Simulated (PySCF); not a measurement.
C2H6BFOS, SMILES FB(SC)OC. Atoms are numbered in the order given.

```xyz
12

B      0.0768     0.5467     0.1463
F      0.3453     1.7916     0.5613
O     -0.9008     0.3053    -0.7500
C     -1.7122     1.3203    -1.3186
H     -1.4329     2.3210    -0.9553
H     -1.6074     1.2922    -2.4144
H     -2.7656     1.1255    -1.0631
S      1.0740    -0.8040     0.8307
C      0.3358    -2.2452    -0.0265
H     -0.7281    -2.3446     0.2253
H      0.8797    -3.1341     0.3192
H      0.4442    -2.1481    -1.1145
```

Coordinates come from a B3LYP-D3(BJ)/def2-SVP optimisation. One conformer was computed; it need not be the lowest.

Level of theory: PBE/def2-TZVP run with PySCF.

ESP charges are fitted to the potential on shells at 1.4 to 2.0 van der Waals radii. Atomic charges (e):

| atom | Mulliken | Löwdin | IAO | ESP fit | meta-Löwdin |
|---|---|---|---|---|---|
| B1 | 0.32 | -1.24 | 0.41 | 0.44 | 0.37 |
| F2 | -0.22 | 0.32 | -0.31 | -0.23 | -0.29 |
| O3 | -0.21 | 0.35 | -0.38 | -0.15 | -0.35 |
| C4 | -0.22 | -0.31 | -0.22 | -0.41 | -0.14 |
| H5 | 0.13 | 0.12 | 0.15 | 0.17 | 0.12 |
| H6 | 0.13 | 0.12 | 0.16 | 0.16 | 0.13 |
| H7 | 0.13 | 0.12 | 0.15 | 0.16 | 0.12 |
| S8 | -0.16 | 0.65 | 0.05 | -0.20 | 0.03 |
| C9 | -0.32 | -0.48 | -0.50 | -0.44 | -0.40 |
| H10 | 0.14 | 0.12 | 0.16 | 0.14 | 0.13 |
| H11 | 0.14 | 0.11 | 0.17 | 0.21 | 0.14 |
| H12 | 0.14 | 0.12 | 0.16 | 0.14 | 0.13 |

Q: Give the Mayer and Wiberg (Löwdin basis) orders of the bonds. (Estimate from the structure and the level; the computed values follow.)

A: 
| bond | Mayer | Wiberg |
|---|---|---|
| B1–F2 | 1.18 | 2.05 |
| B1–O3 | 1.31 | 1.90 |
| O3–C4 | 0.92 | 1.39 |
| C4–H5 | 0.96 | 0.92 |
| C4–H6 | 0.96 | 0.94 |
| C4–H7 | 0.96 | 0.93 |
| B1–S8 | 1.31 | 1.80 |
| S8–C9 | 1.02 | 1.37 |
| C9–H10 | 0.96 | 0.93 |
| C9–H11 | 0.95 | 0.93 |
| C9–H12 | 0.96 | 0.93 |
